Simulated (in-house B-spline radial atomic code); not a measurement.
Whole-atom quantities along the 90-electron series, configuration [Rn] 5f4. Computed with an all-electron radial atomic-structure program (B-spline basis): non-relativistic Hartree-Fock, average of the configuration, point nuclei.

This level leaves out relativity, spin-orbit splitting included, which matters for heavy ions.

```csv
ion,Z,E/Z² (Eh),Σ<r²> (bohr²),n(0)/Z³ (bohr⁻³),Lamb diamagnetic shielding (ppm),repulsion over attraction
U2+,92,-3.0321,60.239,0.72167,11743.3,0.1567
Np3+,93,-3.0443,54.387,0.72195,11908.5,0.15598
Pu4+,94,-3.0563,49.741,0.72224,12073.1,0.15521
Am5+,95,-3.0682,45.894,0.72252,12237.4,0.15442
Cm6+,96,?,?,?,?,?
Bk7+,97,?,?,?,?,?
Cf8+,98,-3.1029,37.321,0.72335,12728.7,0.1519
Es9+,99,-3.1142,35.125,0.72362,12892.1,0.15103
Fm10+,100,?,?,?,?,?
Md11+,101,-3.1362,31.393,0.72414,13218.6,0.14928
No12+,102,-3.1471,29.791,0.7244,13381.6,0.1484
```

Problem. Fill in the row of Cm6+.

Solution. E/Z² (Eh): -3.0799; Σ<r²> (bohr²): 42.625; n(0)/Z³ (bohr⁻³): 0.7228; Lamb diamagnetic shielding (ppm): 12401.3; repulsion over attraction: 0.15359.

Problem. Fill in the row of Bk7+.

Solution. E/Z² (Eh): -3.0915; Σ<r²> (bohr²): 39.799; n(0)/Z³ (bohr⁻³): 0.72308; Lamb diamagnetic shielding (ppm): 12565.1; repulsion over attraction: 0.15275.

Problem. Fill in the row of Fm10+.

Solution. E/Z² (Eh): -3.1253; Σ<r²> (bohr²): 33.162; n(0)/Z³ (bohr⁻³): 0.72388; Lamb diamagnetic shielding (ppm): 13055.4; repulsion over attraction: 0.15016.

Problem. With what power of Z does the column «Σ<r²> (bohr²)» change over this range?

Solution. A fit of the logarithm of its size against log Z from Z = 92 to 102 has slope -6.71. Unscreened non-relativistic hydrogenic orbitals would give -2.

Run times: 11 timed runs behind this took 0.1 to 0.17 s of wall time each (median 0.15 s), on one thread (processor not recorded).
